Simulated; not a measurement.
Several starts with the same atoms were relaxed. PH4. Multiplicity 2 throughout.

Method: frozen-core CCSD(T)/def2-TZVP, unrestricted as run.

```tsv
	start	first stationary point	final structure	point group	ΔE (kcal/mol)
A	trigonal monopyramidal	saddle of order 2 (C3v; trigonal monopyramidal; against the end: H–P 1.42/1.48 against 1.41/1.52 Å; sorted bond angles differing by up to 51°, perhaps another electronic state)	same bonds, four-coordinate with largest angles of 171° and 100°	C2v	0.0
B	tetrahedral	very flat minimum	separated H3P + H (closest contact H···H 4.1 Å), P.[H]	Cs	5.8
C	square pyramidal with the centre at the apex	first-order saddle (C4v; square pyramidal with the centre at the apex; against the end: H–P 1.49 against 1.41/1.52 Å; sorted bond angles differing by up to 47°, perhaps another electronic state)	same bonds, four-coordinate with largest angles of 171° and 100°	C2v	0.0
D	seesaw	minimum	same bonds, four-coordinate with largest angles of 171° and 100°	C2v	0.0
E	square planar	first-order saddle (D4h; square planar; against the end: H–P 1.45 against 1.41/1.52 Å; sorted bond angles differing by up to 80°, perhaps another electronic state)	same bonds, four-coordinate with largest angles of 171° and 100°	C2v	0.0
```

A symmetric start tends to keep its symmetry and may stop on a saddle point; such points were followed down their imaginary modes. ΔE is the electronic energy of the final structure above the lowest one found. Bonds are judged by distance (1.2 times the sum of covalent radii, 1.32 for bridging hydrogen, 1.5 where pieces are held stiffly; atoms across a flat four-ring of two O, N, S or halogen bridges, and doubly bridged s-block atoms, are not joined). A few starts can't show that the lowest structure is among them.
B: Which piece holds the spin is not read from the run.
B: Distances between the pieces and their soft modes are only loosely converged.
